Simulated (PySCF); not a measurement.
# Structure and vertical S1–T1 gap

Computed with TDA wB97X-D/def2-TZVP excited states, vertical, gas phase (PySCF 2.14.0). Geometry: PBE0-D3(BJ)/def2-SVP.

Each molecule in one low-energy conformer. The parent is C=Cc1ncncn1.

**Question.** How does the vertical S1–T1 gap change along this series?
- C=Cc1ncncn1 (base)
- O/C=C/c1ncncn1 (H replaced by OH)
- F/C=C/c1ncncn1 (H replaced by F)

**Answer.** 
| molecule | S1 (eV) | S1 from | f(S1) | T1 (eV) | T1 from | S1 − T1 (eV) | S0–T1 spin-orbit coupling (cm⁻¹) | S1–T1 spin-orbit coupling (cm⁻¹) |
| --- | --- | --- | --- | --- | --- | --- | --- | --- |
| C=Cc1ncncn1 | 4.37 | HOMO−1→LUMO | 0.000 | 3.52 | HOMO→LUMO | 0.85 | 0.02 | 7.62 |
| O/C=C/c1ncncn1 | 4.59 | HOMO−1→LUMO | 0.001 | 3.36 | HOMO→LUMO | 1.22 | 0.02 | 8.43 |
| F/C=C/c1ncncn1 | 4.49 | HOMO−1→LUMO | 0.000 | 3.49 | HOMO→LUMO | 1.00 | 0.02 | 8.93 |

The vertical S1–T1 gap is lowest for C=Cc1ncncn1 and highest for O/C=C/c1ncncn1.

Timing: 3 timed runs behind this (inputs of 13 to 14 atoms) needed 59 to 76 s of wall time each, on one thread of various Arm Neoverse and Intel Xeon processors. The hosts were shared with other jobs.
